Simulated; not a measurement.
A set of 12 reactions (redistribution), with CCSD(T)/CBS values in kJ/mol:

```
                                                                                                               reaction     ΔE
                                      `C[S][Zr]([Cl])([S]C)[S]C` + `C[S][Ag]` → `C[S][Zr]([S]C)([S]C)[S]C` + `[Cl][Ag]`   45.3
                  `[CH3][In]([CH3])[SeH]` + `[CH3][SnH]([CH3])[Cl]` → `[CH3][In]([Cl])[SeH]` + `[CH3][SnH]([CH3])[CH3]`  -22.1
                                `[SiH3]N([SiH3])B(Cl)Cl` + `[NH2][InH][OH]` → `[OH][InH][B](Cl)Cl` + `NN([SiH3])[SiH3]`  316.8
                                        `[SiH3][SiH2][O][GeH3]` + `C[SiH2]BCl` → `[SiH3][SiH2]BCl` + `C[SiH2][O][GeH3]`  -22.7
                                    `[SiH3][SiH2][O][GeH3]` + `C=C(C)[SiH3]` → `C=C([SiH3])[SiH2][SiH3]` + `C[O][GeH3]`  153.7
                                            `[CH3][In]([CH3])[SeH]` + `F[SiH](F)F` → `[CH3][InH][SeH]` + `C[Si](F)(F)F`  -28.7
                                          `CB[SiH](C)Cl` + `[SiH3]OB(S)O[SiH3]` → `CB[SiH](C)S` + `[SiH3]OB(Cl)O[SiH3]`   10.8
                                           `C[O][Ti]([F])([F])[F]` + `N[SiH2]S` → `[F][Ti]([F])([F])[SH]` + `CO[SiH2]N`   13.7
                                      `CC[Si](Cl)(Cl)Cl` + `CO[SiH2][O][GeH3]` → `Cl[Si](Cl)(Cl)[GeH3]` + `CCO[SiH2]OC`  109.6
`[CH3][Sn]([NH2])([NH2])[NH2]` + `C[O][Ge]([OH])([F])[Cl]` → `[NH2][Sn]([NH2])([NH2])[F]` + `C[O][Ge]([CH3])([OH])[Cl]`  -32.9
                                                  `[SiH3][SiH2][O][GeH3]` + `BCOCO` → `BCO[SiH2][SiH3]` + `OC[O][GeH3]`   38.6
                                              `[F][Ga]([SH])[Br]` + `CO[SiH](N)F` → `C[O][Ga]([F])[SH]` + `N[SiH](F)Br`   85.4
```

Computed with an electronic-structure code on PBE0-D4/def2-TZVP structures; ΔE is electronic, products minus reactants. CCSD(T)/CBS adds triple-zeta CCSD(T) − MP2 to the extrapolated MP2 energy (def2 sets, frozen cores). This one scheme is used for every species. DFT in def2-TZVPP. Elements past krypton have def2 core potentials. For Ag, Br, Ga, Ge, In, Se, Sn, Ti, Zr outer-core shells are correlated without core-valence functions, which leaves a few kJ/mol of doubt a bond. Scalar relativity is left out up to krypton. Each species was taken in one conformer, which may not be the lowest. Close contacts that the SMILES don't draw, and that count in the energies: H···Zr 2.66 Å in `C[S][Zr]([Cl])([S]C)[S]C`; S···B 2.12 Å in `CB[SiH](C)S`.

(1) Give the mean, mean absolute and largest difference (level minus CCSD(T)/CBS, kJ/mol) for: PBE-D4, r2SCAN-D4, PBE0-D4, ωB97X-V, B2PLYP, PBE, r2SCAN, MP2/def2-TZVPP, SCS-MP2/def2-TZVPP, CCSD/def2-TZVPP, CCSD(T)/def2-TZVPP, HF/def2-QZVPP, SCS-MP2/def2-QZVPP, MP2/CBS(def2). (An estimate is asked.)

The largest T1 diagnostic in the set is 0.025, for `[F][Ti]([F])([F])[SH]` (customary mark 0.02).

CCSD(T)/CBS is a level of theory with its own doubt, and the functionals carry their triple-zeta basis error, so these figures describe this set and don't rank the functionals.

Answers

(1) The program gave:
```json
{"level": "PBE-D4", "mean": "-7.6", "mean absolute": "10.7", "largest": "-29.1"}
{"level": "r2SCAN-D4", "mean": "-2.7", "mean absolute": "5.1", "largest": "-11.8"}
{"level": "PBE0-D4", "mean": "-4.5", "mean absolute": "6.1", "largest": "-18.0"}
{"level": "ωB97X-V", "mean": "-1.9", "mean absolute": "4.2", "largest": "-14.0"}
{"level": "B2PLYP", "mean": "0.0", "mean absolute": "3.0", "largest": "-10.4"}
{"level": "PBE", "mean": "-7.6", "mean absolute": "11.7", "largest": "-35.1"}
{"level": "r2SCAN", "mean": "-2.7", "mean absolute": "5.5", "largest": "13.1"}
{"level": "MP2/def2-TZVPP", "mean": "2.9", "mean absolute": "5.5", "largest": "12.7"}
{"level": "SCS-MP2/def2-TZVPP", "mean": "2.9", "mean absolute": "3.0", "largest": "11.3"}
{"level": "CCSD/def2-TZVPP", "mean": "1.7", "mean absolute": "3.4", "largest": "9.3"}
{"level": "CCSD(T)/def2-TZVPP", "mean": "0.3", "mean absolute": "2.4", "largest": "9.3"}
{"level": "HF/def2-QZVPP", "mean": "6.0", "mean absolute": "12.8", "largest": "56.8"}
{"level": "SCS-MP2/def2-QZVPP", "mean": "3.0", "mean absolute": "3.0", "largest": "10.8"}
{"level": "MP2/CBS(def2)", "mean": "2.6", "mean absolute": "4.9", "largest": "16.0"}
```

Wall times of runs on species here (2 to 21 atoms): PBE-D4/def2-TZVPP single point (45 runs), 1.4 to 11 s each on 2 to 4 threads, plus one NVIDIA H100 GPU for 7 of the runs; r2SCAN-D4/def2-TZVPP single point (45 runs), 2.1 to 16 s each on 2 to 4 threads, plus one NVIDIA H100 GPU for 7 of the runs; wB97X-V/def2-TZVPP single point (45 runs), 2.6 to 20 s each on 2 to 4 threads, plus one NVIDIA H100 GPU for 7 of the runs; MP2/def2-QZVPP single point (40 runs), 3.7 to 51 s each on 2 to 4 threads, plus one NVIDIA H100 GPU for 9 of the runs; PBE0-D4/def2-TZVP relaxation (45 runs), 5.5 to 84 s each on 2 to 4 threads, plus one NVIDIA H100 GPU for 10 of the runs; PBE0-D4/def2-TZVP vibrational analysis (36 runs), 13 s to 5.4 min each on 2 to 4 threads, plus one NVIDIA H100 GPU for 2 of the runs. They ran on various AMD EPYC, Arm Neoverse and Intel Xeon processors (where recorded). Some hosts and some GPUs were shared, so the times are rough. The program was a development build.
